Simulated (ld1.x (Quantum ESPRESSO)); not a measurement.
## Plane-wave convergence, TM potential for V (Z = 23)

```
Element                 : vanadium (V)
Generator               : ld1.x (Quantum ESPRESSO) 7.5
Type                    : norm-conserving Troullier–Martins (Kleinman–Bylander form)
Functional              : revPBE
Relativity              : scalar-relativistic
Frozen core             : [Ar]
Valence charge          : 5
Reference configuration : 3d3 4s1.75 4p0.25
Partial waves           : 4s (bound): rc 1.95 bohr; 4p (bound): rc 3.15 bohr; 3d (bound): rc 2.30 bohr
Local potential         : all-electron potential smoothed inside 1.50 bohr (lloc = -2)
Core correction         : Bessel-smoothed model core inside 1.90 bohr
```

The pseudo-atom Hamiltonian at the reference potential is diagonalised in spherical Bessel functions j_l(qr) that vanish at 20 bohr, with q² up to the cutoff. All-electron valence levels (Ry): 4s -0.3587, 4p -0.1177, 3d -0.4018.

Question: How do the lowest levels (Ry) of each channel move with the cutoff, and are there ghosts?

Answer:

```csv
cutoff (Ry),s #1,p #1,d #1,f #1,Σ f·Δε (mRy)
8,-0.3557,-0.1177,0.0263,0.0894,1289.7
15,-0.3563,-0.1177,0.0167,0.0894,1259.8
25,-0.3575,-0.1177,-0.1862,0.0894,648.8
35,-0.3582,-0.1177,-0.3693,0.0894,98.4
50,-0.3585,-0.1177,-0.4014,0.0894,1.8
70,-0.3587,-0.1177,-0.4017,0.0894,0.6
400,-0.3587,-0.1177,-0.4018,0.0894,0.0
```

Result: ghost state, extra bound levels that the all-electron valence spectrum of the same l lacks: s at -3.7 eV (a true bound ghost makes a file unfit for plane-wave use); 10 mRy is reached at 45 Ry and 1 mRy at 55 Ry.

The run behind this took 1 s on one thread (processor not recorded).
